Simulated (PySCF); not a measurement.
C6H6NP3.
Cartesian coordinates in Å at the GFN2-xTB level; atoms count from 1:
```xyz
16
C6H6NP3 angstrom
C     -2.5362   -0.0115   -0.6317
C     -1.7671   -0.4661    0.6077
C     -0.3158   -0.0527    0.4980
P      0.0012    1.5607    1.0802
C      1.6795    1.8619    0.7831
P      2.9933    0.9782    0.0952
C      2.2936   -0.5649   -0.3528
C      3.2250   -1.4493   -0.9345
N      3.9817   -2.1716   -1.4090
P      0.6902   -1.2650   -0.2370
H     -2.1101   -0.4646   -1.5257
H     -3.5816   -0.3005   -0.5586
H     -2.4793    1.0714   -0.7348
H     -2.2199   -0.0172    1.4957
H     -1.8435   -1.5534    0.6974
H      1.9814    2.8535    1.1155
```

Computed at PBE0/pcSseg-1 (PySCF, non-relativistic), with Q(14N) = 0.02044 b: N9, 14N (I = 1): χzz = -4.576 MHz, η = 0.045.

(1) Find the zero-field quadrupole resonance frequencies of 14N at N9.

Answers

(1) From ν± = (3/4)|χ|(1 ± η/3) and ν0 = |χ|η/2: ν+ 3.483 MHz, ν− 3.381 MHz, ν0 0.102 MHz (nitrile nitrogen).

In a crystal, neighbours and librations shift these lines. One conformer (not necessarily the lowest) at the GFN2-xTB geometry, without solvent, vibrations or thermal averaging. GFN2-xTB bond lengths can be off by several hundredths of an ångström, more for odd bonds, and the gradients follow them. The small basis limits the accuracy of the gradients.

The run behind these numbers computed NMR shieldings as well. Hardware: an Intel Xeon Platinum 8488C with one thread, shared host. Cost: 53 s, 1.0 GiB resident at most.
